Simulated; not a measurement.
Ru(C5H4Me)(CO)2(SH) (C8H8O2RuS). Charge 0, multiplicity 1. Geometry PBE-D4/def2-SVP, basis def2-TZVP.

| run | HOMO (eV) | LUMO (eV) |
| --- | --- | --- |
| A | -5.71 | -1.32 |
| B | -4.80 | -2.17 |
| C | -6.70 | -0.16 |
| D | -8.26 | 0.87 |
| E | -4.45 | -2.15 |
| F | -4.60 | -2.29 |

In the def2 sets Ru takes a core potential; there is no spin–orbit coupling. LC-ωPBE has ω = 0.4 bohr⁻¹. Single mean-field runs in def2-TZVP are fitted with def2-universal-jkfit.

The runs used BHLYP, BLYP, LC-ωPBE, PBE, PBE0, r2SCAN. Estimate which is which.

A PBE0 (25 % exact exchange); B r2SCAN (0 % exact exchange); C BHLYP (50 % exact exchange); D LC-ωPBE (range-separated); E BLYP (0 % exact exchange); F PBE (0 % exact exchange). Exact exchange lowers occupied and raises empty levels; among semilocal functionals meta-GGAs tend to open the gap a little, and such runs are hard to tell apart. The gap grows from 2.31 eV (BLYP) to 9.13 eV (LC-ωPBE).

Cost: 6 timed runs behind this (inputs of 20 atoms) took 4.5 to 6.5 s of wall time each (median 6 s), on one NVIDIA H100 GPU, with 2 threads of AMD EPYC 7R13. The hosts and some GPUs were shared with other jobs. The program was a development build.
